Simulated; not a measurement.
Task: The americium ion Am0.25+, configuration 1s1.75 2s2 2p6 3s2 3p6 3d10 4s2 4p6 4d10 4f14 5s2 5p6 5d10 5f7 6s2 6p6 7s2 (fractional occupations, a model configuration). All-electron calculation, Dirac Kohn-Sham, PBE, spin-unpolarised, spherical densities, finite nucleus; open shells fill j = l - 1/2 first; Fermi nuclear charge, rms radius 5.9048 fm. Program: a radial shooting solver on a logarithmic mesh with Libxc functionals. Some entries of the table are withheld. Estimate them.

| orbital | occ. | eigenvalue (eV) | <r> (bohr) | r(max) (bohr) |
|---|---|---|---|---|
| 1s1/2 | 1.75 | -125484.8 | 0.01300 | 0.007657 |
| 2s1/2 | 2 | -23772.98 | 0.05367 | 0.04613 |
| 2p1/2 | 2 | -23012.90 | (1) | 0.03254 |
| 2p3/2 | 4 | -18477.63 | (2) | 0.04187 |
| 3s1/2 | 2 | -6070.116 | 0.1399 | 0.1303 |
| 3p1/2 | 2 | -5709.005 | 0.1309 | 0.1202 |
| 3p3/2 | 4 | -4654.737 | 0.1500 | 0.1387 |
| 3d3/2 | 4 | -4068.237 | 0.1291 | 0.1063 |
| 3d5/2 | 6 | -3857.604 | 0.1347 | 0.1112 |
| 4s1/2 | 2 | -1578.175 | 0.3029 | 0.2895 |
| 4p1/2 | 2 | -1410.976 | 0.3003 | 0.2847 |
| 4p3/2 | 4 | -1131.328 | 0.3375 | 0.3201 |
| 4d3/2 | 4 | -861.4063 | 0.3327 | 0.3072 |
| 4d5/2 | 6 | -810.3287 | 0.3437 | 0.3173 |
| 4f5/2 | 6 | -454.5644 | (3) | (4) |
| 4f7/2 | 8 | -440.8549 | (5) | (6) |
| 5s1/2 | 2 | -355.8840 | 0.6247 | 0.5959 |
| 5p1/2 | 2 | -288.7670 | 0.6464 | 0.6103 |
| 5p3/2 | 4 | -219.8692 | 0.7258 | 0.6824 |
| 5d3/2 | 4 | (7) | 0.8046 | 0.7307 |
| 5d5/2 | 6 | (8) | 0.8326 | 0.7540 |
| 6s1/2 | 2 | -52.9506 | 1.383 | 1.263 |
| 6p1/2 | 2 | (9) | 1.547 | 1.374 |
| 6p3/2 | 4 | (10) | 1.809 | 1.579 |
| 5f5/2 | 6 | -5.5003 | 1.307 | 0.9401 |
| 7s1/2 | 2 | -5.3453 | 3.916 | 3.354 |
| 5f7/2 | 1 | -4.2991 | 1.363 | 0.9599 |

Result: 
(1) 2p1/2 <r> (bohr): 0.04318
(2) 2p3/2 <r> (bohr): 0.05383
(3) 4f5/2 <r> (bohr): 0.3297
(4) 4f5/2 r(max) (bohr): 0.2676
(5) 4f7/2 <r> (bohr): 0.3350
(6) 4f7/2 r(max) (bohr): 0.2720
(7) 5d3/2 eigenvalue (eV): -120.3964
(8) 5d5/2 eigenvalue (eV): -110.0885
(9) 6p1/2 eigenvalue (eV): -33.3970
(10) 6p3/2 eigenvalue (eV): -22.6125

The calculation behind this took 0.22 s of wall time on one thread (processor not recorded).
